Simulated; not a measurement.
Relaxation of WCp(NO)2(OMe) (C₆H₈N₂O₃W) with RKS PBE-D4/def2-SVP.

```sh
$ dft run in.yaml --threads 2 --pin off --events-out ev --progress --plain --max-ram 31744MiB --backend cuda --devices 0, --max-vram 18GiB
```

```yaml
crystal:
  periodic: [false, false, false]
  atoms:
    - {symbol: W, position_ang: [0.460130, 0.247070, -0.434210]}
    - {symbol: C, position_ang: [-0.734650, 0.424280, 1.574380]}
    - {symbol: C, position_ang: [0.365510, 1.337490, 1.619430]}
    - {symbol: C, position_ang: [1.564260, 0.573940, 1.588730]}
    - {symbol: C, position_ang: [1.205950, -0.804800, 1.511720]}
    - {symbol: C, position_ang: [-0.205960, -0.884810, 1.539880]}
    - {symbol: H, position_ang: [-1.770470, 0.684470, 1.759890]}
    - {symbol: H, position_ang: [0.295590, 2.396860, 1.842200]}
    - {symbol: H, position_ang: [2.563200, 0.959150, 1.758670]}
    - {symbol: H, position_ang: [1.886580, -1.638430, 1.634950]}
    - {symbol: H, position_ang: [-0.780730, -1.801100, 1.602130]}
    - {symbol: N, position_ang: [1.877270, 0.217250, -1.537160]}
    - {symbol: O, position_ang: [2.866600, 0.317350, -2.175420]}
    - {symbol: N, position_ang: [-0.237940, 1.511700, -1.495840]}
    - {symbol: O, position_ang: [-0.634000, 2.438250, -2.118500]}
    - {symbol: O, position_ang: [-0.486820, -1.357050, -1.292870]}
    - {symbol: C, position_ang: [-1.784310, -1.181970, -1.746590]}
    - {symbol: H, position_ang: [-2.446350, -0.761710, -0.963770]}
    - {symbol: H, position_ang: [-2.191650, -2.159530, -2.039530]}
    - {symbol: H, position_ang: [-1.812230, -0.518390, -2.628070]}
basis:
  gaussian: {orbitals: def2-SVP}
hamiltonian: {xc: pbe, dispersion: d4}
scf: {lower_state_search: "off"}
output: {orbitals: {seedname: orbitals}}
relax: {f_tol: 0.03, max_steps: 70}
```

It took 20 s on 2 threads of AMD EPYC 7R13 on a shared host and a share (18 GiB) of an NVIDIA H100 80GB HBM3, peak host memory 0.89 GiB.

Positions (Å) and forces (eV/Å) at steps 1, 2, 3, 4, 5, 6, 7, 8, 9 of 9:

```xyz
20
step=1 energy=-17271.8608 eV
W     0.460    0.247   -0.434   -1.465   -2.494   -0.282
C    -0.735    0.424    1.574   -0.329    0.057    0.812
C     0.366    1.337    1.619    0.169    0.107    0.382
C     1.564    0.574    1.589    0.059    0.274    0.331
C     1.206   -0.805    1.512    0.147   -0.364    0.887
C    -0.206   -0.885    1.540   -0.077   -0.202    0.604
H    -1.770    0.684    1.760   -0.498    0.114   -0.248
H     0.296    2.397    1.842   -0.030    0.499   -0.261
H     2.563    0.959    1.759    0.474    0.190   -0.230
H     1.887   -1.638    1.635    0.321   -0.408   -0.281
H    -0.781   -1.801    1.602   -0.265   -0.398   -0.313
N     1.877    0.217   -1.537    1.709    0.245   -0.742
O     2.867    0.317   -2.175    0.373   -0.096   -0.257
N    -0.238    1.512   -1.496   -0.620    1.766   -0.785
O    -0.634    2.438   -2.119   -0.199    0.184   -0.156
O    -0.487   -1.357   -1.293    1.022    0.508    0.737
C    -1.784   -1.182   -1.747    0.145   -0.025    0.159
H    -2.446   -0.762   -0.964   -0.427    0.159    0.138
H    -2.192   -2.160   -2.040   -0.297   -0.432   -0.160
H    -1.812   -0.518   -2.628   -0.212    0.314   -0.336
20
step=2 energy=-17272.3256 eV
W     0.438    0.193   -0.482    0.178    0.161    0.107
C    -0.746    0.413    1.647   -0.498    0.289   -0.131
C     0.362    1.332    1.621    0.030    0.521   -0.033
C     1.564    0.564    1.596    0.349    0.256   -0.081
C     1.200   -0.827    1.601    0.362   -0.335   -0.122
C    -0.219   -0.905    1.624   -0.211   -0.381   -0.038
H    -1.814    0.694    1.679    0.232   -0.091   -0.005
H     0.298    2.440    1.654    0.007   -0.474   -0.030
H     2.594    0.973    1.596   -0.318   -0.161    0.002
H     1.901   -1.678    1.578   -0.140    0.132    0.012
H    -0.810   -1.832    1.533    0.122    0.177    0.122
N     1.978    0.245   -1.507   -0.243   -0.051   -0.142
O     3.010    0.373   -2.081    0.038   -0.014    0.188
N    -0.225    1.610   -1.465    0.039   -0.219   -0.166
O    -0.602    2.591   -2.023    0.036   -0.070    0.269
O    -0.505   -1.383   -1.272    0.368    0.416    0.186
C    -1.817   -1.226   -1.722   -0.164   -0.093   -0.111
H    -2.506   -0.816   -0.945   -0.076    0.019    0.077
H    -2.222   -2.213   -2.027   -0.081   -0.125   -0.046
H    -1.876   -0.547   -2.604   -0.031    0.041   -0.058
20
step=3 energy=-17272.3714 eV
W     0.451    0.208   -0.486   -0.040    0.027    0.092
C    -0.751    0.422    1.617   -0.129    0.083    0.033
C     0.365    1.336    1.600    0.065    0.110   -0.068
C     1.566    0.563    1.578    0.064    0.135   -0.056
C     1.198   -0.830    1.581    0.065   -0.121    0.047
C    -0.224   -0.901    1.621   -0.047   -0.124   -0.058
H    -1.812    0.704    1.646    0.059   -0.035    0.010
H     0.304    2.434    1.620   -0.005   -0.101   -0.002
H     2.590    0.963    1.577   -0.065   -0.044    0.005
H     1.892   -1.682    1.567   -0.046    0.035    0.013
H    -0.817   -1.826    1.581    0.050    0.079   -0.009
N     1.997    0.244   -1.496   -0.090   -0.015   -0.165
O     3.050    0.356   -2.036    0.043   -0.005    0.130
N    -0.213    1.635   -1.442    0.064   -0.067   -0.165
O    -0.598    2.636   -1.956   -0.003   -0.009    0.175
O    -0.500   -1.338   -1.292    0.010    0.131    0.025
C    -1.832   -1.243   -1.722   -0.059   -0.041   -0.041
H    -2.533   -0.879   -0.926    0.037   -0.021    0.008
H    -2.194   -2.249   -2.038    0.019    0.007   -0.001
H    -1.941   -0.552   -2.594    0.008   -0.024    0.027
20
step=4 energy=-17272.3884 eV
W     0.450    0.214   -0.499   -0.018    0.047    0.089
C    -0.752    0.439    1.600    0.102   -0.008   -0.047
C     0.371    1.346    1.568    0.002   -0.160    0.031
C     1.568    0.566    1.551   -0.095   -0.045    0.033
C     1.192   -0.828    1.572   -0.078    0.066   -0.028
C    -0.233   -0.890    1.598    0.061    0.062    0.066
H    -1.809    0.723    1.637   -0.057    0.012   -0.012
H     0.316    2.438    1.582   -0.011    0.120    0.002
H     2.591    0.955    1.551    0.082    0.026   -0.003
H     1.877   -1.684    1.573    0.023   -0.028   -0.018
H    -0.829   -1.809    1.564   -0.012   -0.013   -0.007
N     2.009    0.239   -1.487    0.125   -0.033   -0.185
O     3.090    0.333   -1.976   -0.107    0.010    0.136
N    -0.191    1.675   -1.414   -0.056    0.106   -0.190
O    -0.575    2.710   -1.862    0.055   -0.105    0.150
O    -0.498   -1.313   -1.322   -0.225   -0.040   -0.070
C    -1.849   -1.278   -1.719    0.030    0.007    0.011
H    -2.549   -0.977   -0.893    0.112   -0.041   -0.069
H    -2.163   -2.295   -2.058    0.048    0.103    0.021
H    -2.014   -0.564   -2.566    0.020   -0.085    0.090
20
step=5 energy=-17272.3956 eV
W     0.446    0.216   -0.509    0.008    0.024    0.093
C    -0.754    0.451    1.581    0.089   -0.029    0.028
C     0.375    1.352    1.556    0.013   -0.096   -0.005
C     1.568    0.566    1.540   -0.070   -0.028    0.000
C     1.185   -0.826    1.557   -0.074    0.061    0.031
C    -0.239   -0.880    1.595    0.036    0.044   -0.069
H    -1.811    0.739    1.608   -0.032    0.013    0.012
H     0.323    2.446    1.567   -0.002    0.074   -0.003
H     2.594    0.950    1.537    0.048    0.022   -0.003
H     1.865   -1.686    1.549    0.017   -0.016    0.008
H    -0.840   -1.796    1.563   -0.021   -0.027   -0.009
N     2.016    0.234   -1.482    0.131   -0.037   -0.138
O     3.115    0.323   -1.932   -0.122    0.018    0.100
N    -0.181    1.697   -1.402   -0.089    0.121   -0.144
O    -0.561    2.753   -1.803    0.070   -0.121    0.102
O    -0.499   -1.308   -1.341   -0.172   -0.027   -0.050
C    -1.856   -1.301   -1.712    0.073    0.028    0.038
H    -2.544   -1.044   -0.862    0.075   -0.032   -0.075
H    -2.145   -2.316   -2.075    0.017    0.073    0.015
H    -2.057   -0.569   -2.535    0.005   -0.066    0.068
20
step=6 energy=-17272.3986 eV
W     0.450    0.211   -0.519   -0.078   -0.107    0.017
C    -0.756    0.461    1.565   -0.005   -0.013   -0.018
C     0.378    1.355    1.543   -0.021    0.057   -0.006
C     1.564    0.562    1.534    0.054   -0.005    0.008
C     1.172   -0.827    1.553    0.027    0.009   -0.034
C    -0.251   -0.874    1.573   -0.017    0.035    0.004
H    -1.812    0.757    1.591    0.017   -0.001   -0.006
H     0.333    2.452    1.553   -0.001   -0.033   -0.002
H     2.595    0.940    1.536   -0.018   -0.009    0.001
H     1.849   -1.691    1.550   -0.006    0.009   -0.004
H    -0.858   -1.787    1.532   -0.002    0.005    0.006
N     2.027    0.229   -1.486    0.079    0.052    0.029
O     3.138    0.343   -1.896   -0.055   -0.023   -0.005
N    -0.191    1.681   -1.427    0.062    0.123    0.056
O    -0.559    2.749   -1.802   -0.021   -0.061   -0.016
O    -0.491   -1.318   -1.347   -0.016   -0.024   -0.013
C    -1.851   -1.306   -1.684   -0.021    0.014   -0.071
H    -2.523   -1.137   -0.801    0.039   -0.019   -0.054
H    -2.129   -2.290   -2.131   -0.007    0.060    0.039
H    -2.085   -0.511   -2.438   -0.007   -0.070    0.070
20
step=7 energy=-17272.4003 eV
W     0.447    0.207   -0.522    0.058    0.043   -0.003
C    -0.754    0.467    1.560   -0.014    0.004   -0.012
C     0.381    1.358    1.535   -0.008    0.004    0.010
C     1.566    0.563    1.527    0.008   -0.010    0.004
C     1.170   -0.825    1.547    0.015   -0.005    0.000
C    -0.254   -0.868    1.570   -0.009    0.008    0.005
H    -1.810    0.766    1.586    0.004    0.001   -0.005
H     0.338    2.455    1.542   -0.001   -0.010   -0.007
H     2.597    0.938    1.529   -0.005   -0.002   -0.006
H     1.844   -1.691    1.547    0.000    0.002   -0.004
H    -0.863   -1.780    1.535    0.000    0.003    0.000
N     2.031    0.230   -1.477    0.044   -0.022   -0.009
O     3.145    0.341   -1.879   -0.039    0.002    0.011
N    -0.174    1.696   -1.413   -0.109    0.005    0.045
O    -0.562    2.764   -1.768    0.060   -0.021   -0.015
O    -0.492   -1.319   -1.362   -0.016    0.014   -0.017
C    -1.855   -1.318   -1.689   -0.027    0.005   -0.013
H    -2.519   -1.159   -0.800    0.024   -0.008   -0.031
H    -2.131   -2.302   -2.133    0.003    0.029    0.012
H    -2.107   -0.523   -2.436    0.011   -0.043    0.036
20
step=8 energy=-17272.4004 eV
W     0.447    0.208   -0.521    0.058    0.035   -0.022
C    -0.754    0.468    1.559   -0.013    0.005   -0.013
C     0.382    1.358    1.535   -0.008    0.001    0.010
C     1.566    0.561    1.527    0.007   -0.009    0.001
C     1.169   -0.826    1.547    0.016   -0.005    0.001
C    -0.255   -0.868    1.570   -0.010    0.008    0.008
H    -1.810    0.767    1.585    0.002    0.002   -0.003
H     0.340    2.455    1.539   -0.001   -0.003    0.000
H     2.598    0.936    1.527   -0.001   -0.001   -0.003
H     1.842   -1.692    1.546    0.000    0.001   -0.003
H    -0.865   -1.779    1.534   -0.001    0.001    0.001
N     2.031    0.232   -1.476    0.037   -0.023   -0.005
O     3.145    0.343   -1.878   -0.035    0.003    0.009
N    -0.174    1.697   -1.411   -0.103   -0.007    0.045
O    -0.562    2.765   -1.766    0.056   -0.011   -0.017
O    -0.491   -1.319   -1.362   -0.012    0.017   -0.014
C    -1.854   -1.319   -1.689   -0.023    0.009   -0.013
H    -2.518   -1.160   -0.799    0.020   -0.008   -0.027
H    -2.130   -2.304   -2.133    0.004    0.028    0.010
H    -2.107   -0.524   -2.435    0.009   -0.043    0.034
20
step=9 energy=-17272.4013 eV
W     0.447    0.219   -0.524    0.011   -0.028    0.020
C    -0.754    0.482    1.558    0.006   -0.009   -0.001
C     0.393    1.358    1.539   -0.005   -0.002    0.009
C     1.568    0.546    1.530    0.006    0.013   -0.016
C     1.155   -0.836    1.542   -0.005   -0.007   -0.001
C    -0.270   -0.860    1.564    0.000    0.006   -0.007
H    -1.806    0.793    1.583    0.003    0.001   -0.003
H     0.366    2.454    1.548   -0.005    0.010    0.004
H     2.604    0.909    1.536   -0.010   -0.006   -0.009
H     1.818   -1.710    1.535   -0.003    0.002    0.003
H    -0.891   -1.764    1.526    0.000    0.004   -0.005
N     2.031    0.255   -1.479    0.000   -0.005    0.006
O     3.143    0.378   -1.881   -0.002   -0.003   -0.004
N    -0.182    1.705   -1.412    0.002    0.010    0.012
O    -0.554    2.774   -1.779   -0.011    0.022   -0.011
O    -0.481   -1.307   -1.375   -0.002   -0.021   -0.004
C    -1.848   -1.335   -1.682    0.017    0.014    0.003
H    -2.501   -1.187   -0.784   -0.005   -0.003   -0.006
H    -2.111   -2.326   -2.119    0.004    0.001    0.004
H    -2.126   -0.550   -2.427   -0.004    0.000    0.006
```

In the def2 sets W takes a core potential; there is no spin–orbit coupling. The restricted singlet is unstable towards broken spin symmetry in Hartree–Fock (as tested in another run); at PBE-D4/def2-SVP this wasn't settled.
